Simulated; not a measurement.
Problem. The mean radii <r> (bohr) of the occupied orbitals of an atom or ion are listed with their occupations. Method: non-relativistic Kohn-Sham, PBEsol, spin-polarised, spherical densities, point nucleus; computed with a radial shooting solver on a logarithmic mesh with Libxc functionals.

orbital  occ.      <r>
1s          2  0.01349
2s          2  0.05604
2p          6  0.04715
3s          2   0.1375
3p          6   0.1297
3d         10   0.1116
4s          2   0.2837
4p          6   0.2805
4d         10   0.2715
4f         14   0.2499
5s          2   0.5541
5p          6   0.5669
5d         10   0.5976
5f         14   0.6799
6s          2    1.163
6p          6    1.264
6d         10    1.665
7s          2    3.372

Name the element and its charge. Open shells, if any, are filled with parallel spins first.

Solution. Z = 112, copernicium, charge 0: Cn in [Rn] 5f14 6d10 7s2. The 1s radius gives Z: for a bare nucleus <r> = 1.5/Z, 0.01339 bohr for Z = 112, and screening makes it slightly larger (0.01349 here). The occupations add up to 112, and the charge is Z minus that.

Timing: the calculation behind this took 0.39 s on one thread of Arm Neoverse N1. The host was shared, so the time is rough.
